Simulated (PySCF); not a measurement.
IRb (SMILES [Rb][I]), singlet, geometry from GFN2-xTB (such geometries of metal compounds can be far from the true shape) (core potentials on I, Rb).

Here is a job for PySCF.
```python
from pyscf import gto, scf, dft

mol = gto.M(
    atom='''
Rb   -0.00000000   -0.00000000   -1.91534858
I     0.00000000    0.00000000    1.33713014
''',
    basis='def2-svp',
    ecp={'I': 'def2-svp', 'Rb': 'def2-svp'},
    verbose=5,
)

mf = dft.RKS(mol)
mf.xc = 'pbe'
mf.kernel()
mf.analyze()
```

What is the computed total energy (PBE/def2-SVP (PySCF))?

-321.8600 Eh

Give the dipole moment at the level PBE/def2-SVP.

11.34 D

Estimate the number of basis functions that PBE/def2-SVP returns for this input.

50

Estimate the nuclear repulsion energy that PBE/def2-SVP returns for this input.

36.6074 Eh
